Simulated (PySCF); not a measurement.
Ga2(mu-OMe)2(F)4 (C₂H₆F₄Ga₂O₂), SMILES C[O][Ga]([F])[F].C[O][Ga]([F])[F] (of the two monomers; the molecule is their bridged dimer), neutral, multiplicity 1.

The structure is a stationary point at B3LYP-D3(BJ)/def2-SVP. The isomer is the one that the SMILES or the coordinates give; other isomers of the formula were not compared. One conformer was computed; it need not be the lowest.

All values below come from PySCF with PBE0/def2-SVP.

Symmetry labels are those of the subgroup C2h that the program uses (full group C2h).

Computed valence orbital energies around the gap with their symmetry:
| orbital | symmetry | energy (eV) |
|---|---|---|
| HOMO−7 | Au | -10.93 |
| HOMO−6 | Ag | -10.93 |
| HOMO−5 | Bu | -10.81 |
| HOMO−4 | Bg | -10.80 |
| HOMO−3 | Au | -10.53 |
| HOMO−2 | Bg | -10.32 |
| HOMO−1 | Ag | -9.81 |
| HOMO | Bu | -9.81 |
| LUMO | Ag | -1.37 |
| LUMO+1 | Au | 0.00 |
| LUMO+2 | Bu | 0.55 |
| LUMO+3 | Ag | 1.68 |
